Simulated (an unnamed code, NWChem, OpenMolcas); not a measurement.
# Worked example: C4H12Ge → C3H7 + GeH3(CH2)

Species: C4H12Ge `CC(C)C[GeH3]`, singlet; C3H7 `C[CH]C`, doublet; GeH3(CH2), doublet. 

Shapes, held fixed at every level: PBE0-D4/def2-TZVP. Flexible molecules stand in one conformer, not always the lowest. Programs: unnamed code, NWChem 7.3.0, OpenMolcas 26.06. A level may come from different programs for different species; with the same settings they agree closely. Electronic energies: no zero-point or thermal term.

At B3LYP/6-31G* (Cartesian functions); 1 Eh = 2625.50 kJ/mol:

```
  species   energy (Eh)
  C4H12Ge  -2236.413697
     C3H7   -118.477880
GeH3(CH2)  -2117.802669
```

Q: Work out ΔE of the reaction at this level.

A: 
1. Products less reactants: (-118.477880) + (-2117.802669) − [(-2236.413697)] = 0.133148 Eh = +349.6 kJ/mol.

Other levels give +245.1 (HF/def2-SVP) to +365.3 kJ/mol (PBE0/def2-SVP). No measured value is set beside it here. Open shells run unrestricted. Relativity is left out for Ge. The median of the other levels is +300.4 kJ/mol.

The unnamed code was a development build.
